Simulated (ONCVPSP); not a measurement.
## Pseudopotential generation for niobium (Nb): ONCV, PBE, scalar-relativistic.

```json
{
 "Element": "niobium (Nb)",
 "Generator": "ONCVPSP 4.0.1",
 "Type": "optimised norm-conserving Vanderbilt (ONCV)",
 "Functional": "PBE",
 "Relativity": "scalar-relativistic",
 "Frozen core": "[Ar] 3d10",
 "Valence charge": "13",
 "Reference configuration": "4s2 4p6 4d5",
 "Partial waves": "4s: rc 1.55 bohr, ncon 3, nbas 7, qcut 7.5 1/bohr, 2 projectors, debl 1.6 Ha; 4p: rc 1.40 bohr, ncon 3, nbas 7, qcut 5.9 1/bohr, 2 projectors, debl 3.3 Ha; 4d: rc 1.40 bohr, ncon 4, nbas 9, qcut 6.5 1/bohr, local",
 "Local potential": "the d channel",
 "Core correction": "none"
}
```

In the s channel the program set the typed energies aside and used -2.080, 0.250 Ha.

(1) Estimate the cutoffs (Ha) at which the residual kinetic energy of the hardest occupied pseudo-wave falls to 1 and 0.1 mHa per electron.

(2) What does a ghost test show?

Results:

(1) 20 Ha and 80 Ha.

(2) No bound ghost flagged; GHOST(+) flagged for s at 476.6 eV.

Its largest configuration-test error is +0.9 meV (4s2 4p6 4d4). 2 of 4 tests not solved or not reliable.

Cost: the ONCVPSP run behind this needed 2.6 s on one thread (processor not recorded).
